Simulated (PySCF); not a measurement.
An unknown is described by computed data only.

Formula: C10H26GaN.

- 1H NMR: chemical shifts (computed TMS as zero) by class: 1.54 (2 H), 1.14 (9 H), 1.12 (9 H), 0.18 (6 H) ppm [GIAO B3LYP/pcSseg-1 (pcSseg-2 on Ga)]
- UV, first state: lowest singlet excitation: 5.13 eV (242 nm, f = 0.005) [TDDFT PBE0/def2-SVPD]
- 13C NMR: chemical shifts (computed TMS as zero) by class: 51.8 (1 C), 32.9 (3 C), 14.1 (3 C), 7.2 (3 C) ppm [GIAO B3LYP/pcSseg-1 (pcSseg-2 on Ga)]
- Rotational structure: rotational constants A, B, C: 0.828, 0.467, 0.424 GHz [PBE0-D3(BJ)/def2-SVP]
- Dipole: 4.89 D [PBE0/def2-SVPD]
- Triplet: lowest triplet excitation (Tamm–Dancoff): 5.08 eV [TDA PBE0/def2-SVPD]
- Polarisability: 162.5 au [PBE0/def2-SVPD]

The electronic properties come from PySCF, for the isolated species, density fitting. Levels stand in brackets. NMR shifts are as computed; neighbouring signals can stand in another order in a measured spectrum. The structure is a single PBE0-D3(BJ)/def2-SVP conformer in the gas phase; no vibrational or solvent corrections. Relativistic effects, spin–orbit coupling among them, are left out although an element past zinc is present. NMR classes are plain means over equivalent atoms (diastereotopic ones count apart unless rotation or inversion swaps them), as if these changed places fast.

Task: Propose a structure and show how it fits.

Result: 10 carbons fall into 4 classes; from least to most shielded: carbon bonded to 3 C and N (51.8 ppm), carbon bonded to C and 3 H (32.9 ppm, 3 C, up to 6.2 ppm apart in this geometry), carbon bonded to C and 3 H (14.1 ppm, 3 C), carbon bonded to C, Ga and 2 H (7.2 ppm, 3 C, up to 9.3 ppm apart in this geometry). Hydrogen classes from least to most shielded: 2 H on a nitrogen bonded to C, Ga and 2 H (1.54 ppm, a mean of values up to 0.6 ppm apart in this geometry), 9 H on 3 like atoms (carbon bonded to C and 3 H) (1.14 ppm, a mean of values up to 1.2 ppm apart in this geometry), 9 H on 3 like atoms (carbon bonded to C and 3 H) (1.12 ppm, a mean of values up to 0.8 ppm apart in this geometry), 6 H on 3 like atoms (carbon bonded to C, Ga and 2 H) (0.18 ppm, a mean of values up to 0.7 ppm apart in this geometry). The optimised geometry has point group C1 and is an asymmetric top. Structure: `C[CH2][Ga]([CH2]C)([CH2]C)<-[NH2]C(C)(C)C` (Ga(NH2tBu)Et3). The assignments are read from this structure; whether some other isomer fits the data as well wasn't checked. NMR values of atoms bound to Ga lack the spin–orbit term that these neighbours bring.

Wall time of the runs with 38 atoms in the input: B3LYP/pcSseg-1 Ga:pcSseg-2 NMR shielding, 3.2 min; TDDFT PBE0/def2-SVPD, 6.7 min; PBE0-D3(BJ)/def2-SVP geometry optimisation, 13 min. They ran on 2 threads of Intel Xeon at 2.7 GHz. This isn't a like-for-like benchmark. The hosts were shared with other jobs, which can slow a run.
